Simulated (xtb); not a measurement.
xtb input (GFN2-xTB):

```bash
xtb mol.xyz --gfn 2 --sp --chrg 0 --uhf 1
```
mol.xyz:
```
13

C     -2.10083551     0.23914634    -0.14044712
C     -0.61992879     0.11255514    -0.03848100
C      0.29689660     1.08833682     0.09904052
C      1.66132198     0.51832956     0.16099064
C      1.52035793    -0.79869407     0.05748831
C      0.09936328    -1.22672280    -0.07913227
H     -2.47603872    -0.17579477    -1.08093245
H     -2.60691815    -0.29913501     0.66677020
H     -2.40580421     1.28521126    -0.08946146
H      0.08379372     2.14792711     0.15786021
H      2.57009684     1.09084605     0.26944974
H     -0.08855858    -1.76162260    -1.01531260
H     -0.21962386    -1.88513798     0.73487184
```

Output:

```
           -------------------------------------------------
          |                Calculation Setup                |
           -------------------------------------------------

           -------------------------------------------------
          |                 G F N 2 - x T B                 |
           -------------------------------------------------

        Reference                      10.1021/acs.jctc.8b01176
      * Hamiltonian:
        H0-scaling (s, p, d)           1.850000    2.230000    2.230000
        zeta-weighting                 0.500000
      * Dispersion:
        s8                             2.700000
        a1                             0.520000
        a2                             5.000000
        s9                             5.000000
      * Repulsion:
        kExp                           1.500000    1.000000
        rExp                           1.000000
      * Coulomb:
        alpha                          2.000000
        third order                    shell-resolved
        anisotropic                    true
        a3                             3.000000
        a5                             4.000000
        cn-shift                       1.200000
        cn-exp                         4.000000
        max-rad                        5.000000

          ...................................................
          :                      SETUP                      :
          :.................................................:
          :  # basis functions                  31          :
          :  # atomic orbitals                  31          :
          :  # shells                           19          :
          :  # electrons                        31          :
          :  max. iterations                   250          :
          :  Hamiltonian                  GFN2-xTB          :
          :  restarted?                      false          :
          :  GBSA solvation                  false          :
          :  PC potential                    false          :
          :  electronic temp.          300.0000000     K    :
          :  accuracy                    1.0000000          :
          :  -> integral cutoff          0.2500000E+02      :
          :  -> integral neglect         0.1000000E-07      :
          :  -> SCF convergence          0.1000000E-05 Eh   :
          :  -> wf. convergence          0.1000000E-03 e    :
          :  Broyden damping             0.4000000          :
          :  net charge                          0          :
          :  unpaired electrons                  1          :
          ...................................................

 iter      E             dE          RMSdq      gap      omega  full diag
   1    -16.5337500 -0.165338E+02  0.396E+00    2.70       0.0  T
   2    -16.5459704 -0.122204E-01  0.241E+00    2.70       1.0  T
   3    -16.5299244  0.160460E-01  0.139E+00    2.88       1.0  T
   4    -16.5496305 -0.197061E-01  0.325E-01    2.79       1.0  T
   5    -16.5502149 -0.584372E-03  0.659E-02    2.77       1.0  T
   6    -16.5502231 -0.818073E-05  0.365E-02    2.78       1.0  T
   7    -16.5502221  0.944070E-06  0.174E-02    2.78       1.6  T
   8    -16.5502242 -0.205474E-05  0.554E-03    2.78       5.0  T
   9    -16.5502246 -0.401828E-06  0.199E-03    2.78      14.0  T
  10    -16.5502246 -0.593216E-08  0.581E-04    2.78      47.8  T
  11    -16.5502246 -0.334082E-08  0.989E-05    2.78     280.5  T

   *** convergence criteria satisfied after 11 iterations ***

         #    Occupation            Energy/Eh            Energy/eV
      -------------------------------------------------------------
         1        2.0000           -0.6409717             -17.4417
       ...           ...                  ...                  ...
        10        2.0000           -0.4768238             -12.9750
        11        2.0000           -0.4481667             -12.1952
        12        2.0000           -0.4452714             -12.1165
        13        2.0000           -0.4362667             -11.8714
        14        2.0000           -0.4204708             -11.4416
        15        2.0000           -0.3645529              -9.9200
        16        1.0000           -0.3289220              -8.9504 (HOMO)
        17                         -0.2267644              -6.1706 (LUMO)
        18                         -0.1429738              -3.8905
        19                          0.0786463               2.1401
        20                          0.0961979               2.6177
        21                          0.1265082               3.4425
       ...                                ...                  ...
        31                          0.6902030              18.7814
      -------------------------------------------------------------
                  HL-Gap            0.1021576 Eh            2.7798 eV
             Fermi-level           -0.3122903 Eh           -8.4979 eV

 SCC (total)                   0 d,  0 h,  0 min,  0.005 sec
 SCC setup                      ...        0 min,  0.000 sec (  2.096%)
 Dispersion                     ...        0 min,  0.000 sec (  1.664%)
 classical contributions        ...        0 min,  0.000 sec (  0.237%)
 integral evaluation            ...        0 min,  0.001 sec ( 13.365%)
 iterations                     ...        0 min,  0.003 sec ( 54.726%)
 molecular gradient             ...        0 min,  0.001 sec ( 26.481%)
 printout                       ...        0 min,  0.000 sec (  1.296%)

         :::::::::::::::::::::::::::::::::::::::::::::::::::::
         ::                     SUMMARY                     ::
         :::::::::::::::::::::::::::::::::::::::::::::::::::::
         :: total energy             -16.269691820420 Eh    ::
         :: gradient norm              0.015661944747 Eh/a0 ::
         :: HOMO-LUMO gap              2.779849223854 eV    ::
         ::.................................................::
         :: SCC energy               -16.550215100410 Eh    ::
         :: -> isotropic ES            0.002494193456 Eh    ::
         :: -> anisotropic ES          0.003207905782 Eh    ::
         :: -> anisotropic XC          0.011111979320 Eh    ::
         :: -> dispersion             -0.007918031987 Eh    ::
         :: repulsion energy           0.280523279990 Eh    ::
         :: add. restraining           0.000000000000 Eh    ::
         :: total charge              -0.000000000000 e     ::
         :::::::::::::::::::::::::::::::::::::::::::::::::::::

           -------------------------------------------------
          |                Property Printout                |
           -------------------------------------------------

    * Orbital Energies and Occupations

         #    Occupation            Energy/Eh            Energy/eV
      -------------------------------------------------------------
         1        2.0000           -0.6409717             -17.4417
       ...           ...                  ...                  ...
         4        2.0000           -0.5790942             -15.7580
         5        2.0000           -0.5374893             -14.6258
         6        2.0000           -0.5293839             -14.4053
         7        2.0000           -0.5064787             -13.7820
         8        2.0000           -0.5062539             -13.7759
         9        2.0000           -0.4771818             -12.9848
        10        2.0000           -0.4768238             -12.9750
        11        2.0000           -0.4481667             -12.1952
        12        2.0000           -0.4452714             -12.1165
        13        2.0000           -0.4362667             -11.8714
        14        2.0000           -0.4204708             -11.4416
        15        2.0000           -0.3645529              -9.9200
        16        1.0000           -0.3289220              -8.9504 (HOMO)
        17                         -0.2267644              -6.1706 (LUMO)
        18                         -0.1429738              -3.8905
        19                          0.0786463               2.1401
        20                          0.0961979               2.6177
        21                          0.1265082               3.4425
        22                          0.1697581               4.6194
        23                          0.1791498               4.8749
        24                          0.1991881               5.4202
        25                          0.2041216               5.5544
        26                          0.2138034               5.8179
        27                          0.2285327               6.2187
       ...                                ...                  ...
        31                          0.6902030              18.7814
      -------------------------------------------------------------
                  HL-Gap            0.1021576 Eh            2.7798 eV
             Fermi-level           -0.3122903 Eh           -8.4979 eV

     #   Z          covCN         q      C6AA      α(0)
     1   6 C        3.752    -0.104    22.544     6.771
     2   6 C        3.015     0.000    28.001     8.680
     3   6 C        3.016    -0.047    29.148     8.856
     4   6 C        2.955    -0.036    28.901     8.818
     5   6 C        2.090    -0.080    33.086     9.293
     6   6 C        3.870    -0.054    21.502     6.594
     7   1 H        0.924     0.045     2.389     2.417
     8   1 H        0.924     0.045     2.389     2.417
     9   1 H        0.924     0.044     2.400     2.423
    10   1 H        0.925     0.027     2.627     2.535
    11   1 H        0.926     0.033     2.548     2.496
    12   1 H        0.924     0.064     2.149     2.293
    13   1 H        0.924     0.064     2.149     2.293

 Mol. C6AA /au·bohr⁶  :       1759.286290
 Mol. C8AA /au·bohr⁸  :      42056.881215
 Mol. α(0) /au        :         65.883758

Wiberg/Mayer (AO) data.
largest (>0.10) Wiberg bond orders for each atom

 ---------------------------------------------------------------------------
     #   Z sym  total        # sym  WBO       # sym  WBO       # sym  WBO
 ---------------------------------------------------------------------------
     1   6 C    3.997 --     2 C    1.036     9 H    0.979     7 H    0.970
                             8 H    0.970
     2   6 C    3.980 --     3 C    1.781     1 C    1.036     6 C    0.985
                             5 C    0.141
     3   6 C    3.976 --     2 C    1.781     4 C    1.057    10 H    0.966
     4   6 C    3.980 --     5 C    1.878     3 C    1.057    11 H    0.970
     5   6 C    3.217 --     4 C    1.878     6 C    1.064     2 C    0.141
     6   6 C    3.996 --     5 C    1.064     2 C    0.985    12 H    0.938
                            13 H    0.938
     7   1 H    0.998 --     1 C    0.970
     8   1 H    0.998 --     1 C    0.970
     9   1 H    0.998 --     1 C    0.979
    10   1 H    0.999 --     3 C    0.966
    11   1 H    0.999 --     4 C    0.970
    12   1 H    0.996 --     6 C    0.938
    13   1 H    0.996 --     6 C    0.938
 ---------------------------------------------------------------------------

Topologies differ in total number of bonds
Writing topology from bond orders to xtbtopo.mol

molecular dipole:
                 x           y           z       tot (Debye)
 q only:       -0.471      -0.132      -0.045
   full:       -0.625      -0.059      -0.051       1.601
molecular quadrupole (traceless):
                xx          xy          yy          xz          yz          zz
 q only:       -0.064       0.869       0.817       0.115       0.177      -0.754
  q+dip:       -0.481       2.716       2.755       0.331       0.563      -2.274
   full:       -0.650       2.027       1.646       0.172       0.341      -0.996

           -------------------------------------------------
Note: The following floating-point exceptions are signalling: IEEE_UNDERFLOW_FLAG IEEE_DENORMAL
normal termination of xtb
          | TOTAL ENERGY              -16.269691820420 Eh   |
          | GRADIENT NORM               0.015661944747 Eh/α |
          | HOMO-LUMO GAP               2.779849223854 eV   |
           -------------------------------------------------

------------------------------------------------------------------------
------------------------------------------------------------------------
 total:
 SCF:
```
